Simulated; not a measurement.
Results of a calculation; reference values are marked as such.
Correlation energies from several functionals, in hartree. Species: Li+ [He]; B4+ 1s1; Rb [Kr] 5s1; Ru3+ [Kr] 4d5; Eu [Xe] 4f7 6s2. Code: a radial shooting solver on a logarithmic mesh with Libxc functionals. Model: non-relativistic Kohn-Sham, PBE, spin-polarised, spherical densities, point nucleus. Every spin shell is full or empty, so the densities are truly spherical. Functionals are evaluated on that one density, not self-consistently.

functional,Li+,B4+,Rb,Ru3+,Eu
PW92,-0.13413,-0.040547,-3.3448,-3.9149,-6.1731
Wigner,-0.10135,0,-1.9277,-2.1029,-3.2905
Chachiyo,-0.13087,-0.040122,-3.2971,-3.8576,-6.0897
PBEsol,-0.055988,-0.0086896,-2.0551,-2.4247,-3.9700
P86,-0.044681,0.0041538,-2.0494,-2.4175,-3.9854
OP (B88),-0.060454,0,-1.7203,-1.9855,-3.1549
revTPSS,-0.047978,0,-1.8280,-2.1615,-3.5633
r2SCAN,-0.040212,0,-1.8132,-2.1366,-3.5850
Tao-Mo,-0.030653,0,-1.7194,-2.0545,-3.4254

Time and hardware: 5 timed runs behind this took 0.09 to 0.38 s of wall time each (median 0.27 s), on one thread (processor not recorded).
